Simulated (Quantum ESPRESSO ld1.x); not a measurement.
Values are calculated unless marked as measured or tabulated.
Input (ld1.x (Quantum ESPRESSO 7.5)):

```
 &input
    zed=87.0,
    iswitch=1,
    rel=0,
    dft='SLA-VWN',
    config='[Kr] 4d10 4f13 5s0 5p0',
    prefix='ld1',
    max_out_wfc=37,
    file_charge='ld1.rho',
 /
```

It prints (banner and zero overlaps left out):

```
     Program LD1 v.7.5 starts

     --------------------------- All-electron run ----------------------------

     atomic number is 87.00
     dft =SLA-VWN   lsd =0 sic =0 latt =0  beta=0.20 tr2=1.0E-14
     Exchange-correlation= SLA-VWN
                           (   1   2   0   0   0   0   0)
     mesh =2009 r(mesh) =  99.29467 a.u. xmin = -7.00 dx = 0.00800
     1 Ry =  13.60569312 eV

     n l     nl                  e(Ry)          e(Ha)          e(eV)
     1 0     1S 1( 2.00)     -6625.1564     -3312.5782    -90139.8455
     2 0     2S 1( 2.00)     -1181.1571      -590.5786    -16070.4615
     2 1     2P 1( 6.00)     -1142.7133      -571.3566    -15547.4059
     3 0     3S 1( 2.00)      -332.1964      -166.0982     -4519.7624
     3 1     3P 1( 6.00)      -313.5973      -156.7986     -4266.7084
     4 0     4S 1( 2.00)      -119.6128       -59.8064     -1627.4151
     4 1     4P 1( 6.00)      -111.1763       -55.5881     -1512.6304
     3 2     3D 1(10.00)      -278.8087      -139.4044     -3793.3857
     4 2     4D 1(10.00)       -95.5096       -47.7548     -1299.4740
     4 3     4F 1(13.00)       -74.0504       -37.0252     -1007.5071
     5 0     5S 1( 0.00)       -59.6916       -29.8458      -812.1461
     5 1     5P 1( 0.00)       -56.0497       -28.0249      -762.5954

     final scf error:  4.5E-16 reached in  21 iterations

     Etot =  -44253.593554 Ry,  -22126.796777 Ha, -602100.813486 eV

     Ekin =   44242.735852 Ry,   22121.367926 Ha,  601953.086927 eV
     Encl = -101641.027637 Ry,  -50820.513819 Ha,-1382896.630740 eV
     Eh   =   13862.105373 Ry,    6931.052687 Ha,  188603.551748 eV
     Exc  =    -717.407142 Ry,    -358.703571 Ha,   -9760.821420 eV
```

Run on one thread of a shared host, so times are rough (Intel(R) Xeon(R) Processor @ 2.60GHz): 0.47 s of CPU time, 1.3 s wall, 21 iterations on 2009 mesh points.
